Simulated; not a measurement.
Wavefunction ladder for `C#C[SiH2]C[SiH3]`

```xyz
13

C     0.997   -2.772   -1.945
C     0.564   -1.703   -1.590
Si   -0.087   -0.093   -1.021
C     0.080    0.064    0.831
Si   -0.560    1.676    1.537
H     1.379   -3.715   -2.263
H     0.675    0.984   -1.704
H    -1.514    0.000   -1.423
H    -0.456   -0.768    1.300
H     1.138   -0.046    1.095
H    -0.389    1.712    3.014
H     0.177    2.825    0.947
H    -2.006    1.836    1.225
```

Charge 0, multiplicity 1. The geometry is a stationary point of PBE0-D4/def2-TZVP. It is one conformer, not always the lowest. Frozen core, restricted reference. CBS rows extrapolate triple and quadruple zeta; past MP2 they add the triple-zeta difference.

```json
{"basis": "def2-TZVPP", "HF (Eh)": "-696.15010", "MP2 corr.": "-0.72754"}
{"basis": "def2-QZVPP", "HF (Eh)": "-696.17324", "MP2 corr.": "-0.77595"}
```

(1) Estimate the CCSD correlation energy and the (T) correction in each basis where they were run (hartree).

Answers

(1) 
```
     basis  CCSD corr.       (T)
def2-TZVPP    -0.78449  -0.03478
 CBS(def2)    -0.86876     as TZ
```

Wall-clock times of runs on this molecule (13 atoms): PBE0-D4/def2-TZVPP single point, 3.7 s; PBE0-D4/def2-TZVP relaxation, 21 s; MP2/def2-QZVPP single point, 31 s. They ran on 4 threads of Arm Neoverse V1. The hosts were shared, and the program was a development build.
